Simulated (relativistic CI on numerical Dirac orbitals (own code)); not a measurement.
**Mg⁴⁺ to Ra⁴⁺: a trend down a group**

Computed by Dirac-Coulomb-Breit CI, separate exchange-only KLI orbitals for each configuration, QED by a radiative potential, valence Slater integrals scaled by 0.85 (own radial code, finite nucleus).

Each species is treated in one configuration, given outside its closed core. Radial values are for the open shell of highest l, unscaled and averaged over j; ζ includes the Breit term. Labels give the leading LS character, summed over repeated terms.

| Ion | Configuration | Its lowest level | LS weight (%) | g_J | g√(J(J+1)) | ζ (cm⁻¹) | ⟨r⟩ (bohr) | ⟨r²⟩ (bohr²) |
| --- | --- | --- | --- | --- | --- | --- | --- | --- |
| Mg⁴⁺ | 2p4 | 3P_2 | 100 | 1.500 | 3.67 | 1637 | 0.6043 | 0.453 |
| Ca⁴⁺ | 3p4 | 3P_2 | 99 | 1.497 | 3.67 | 2290 | 1.166 | 1.576 |
| Sr⁴⁺ | 4p4 | 3P_2 | 94 | 1.470 | 3.60 | 7071 | 1.452 | 2.395 |
| Ba⁴⁺ | 5p4 | ? | ? | ? | ? | ? | ? | ? |
| Ra⁴⁺ | 6p4 | 3P_2 | 75 | 1.374 | 3.36 | 35990 | 1.946 | 4.228 |

Question: Fill in the row of Ba⁴⁺.

Answer: Its lowest level 3P_2; LS weight (%) 86; g_J 1.429; g√(J(J+1)) 3.50; ζ (cm⁻¹) 12850; ⟨r⟩ (bohr) 1.792; ⟨r²⟩ (bohr²) 3.601.

ζ grows 22-fold down the group, which carries the coupling from LS towards jj.

Run times: 5 timed runs behind this took 0.08 to 0.23 s of wall time each (median 0.12 s), on one thread (processor not recorded).
